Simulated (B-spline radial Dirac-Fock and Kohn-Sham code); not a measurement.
Fm³⁺: non-radiative channels of the N2 vacancy

System: the Fm³⁺ ion, configuration [Rn] 5f11.

Level of theory: a relativistic independent-particle model: LDA orbitals of the hole state, radiative multipoles to third order, Auger rates from the Coulomb interaction with a continuum orbital, Dirac-Fock energies; a B-spline atomic structure program. Kinetic energies are configuration averages from the vacuum level; the two-hole energies are estimated from single-hole states.

```tsv
transition	kinetic energy (eV)	width (meV)	share (%)
N2-N4N6	–	496	4.1
N2-N4N7	–	1750	14.4
N2-N5N6	–	999	8.2
N2-N4O1	165.8	735	6.0
N2-N4O2	250.5	615	5.1
N2-N5O2	316.6	503	4.1
N2-N4O3	347.7	645	5.3
N2-N4O5	488.3	455	3.7
N2-N6O2	–	430	3.5
N2-N7O2	–	649	5.3
```

A dash stands for an energy that rests on an unreliable hole state.

Coster-Kronig rates are the weakest part of this model and often come out 1.5 to 2.5 times too large. Super-Coster-Kronig decay this fast strains the one-particle picture, and such widths tend to come out too large. The listed channels hold 60 % of the non-radiative rate. Summed by principal shells, of 12.2 eV in all: NNO 57.6 %, NNN 31.1 %, NNP 5.9 %, NOO 4.6 %, NOP 0.7 %.

Values without a named source are computed, but for edge energies of neutral atoms, which are taken from tables.
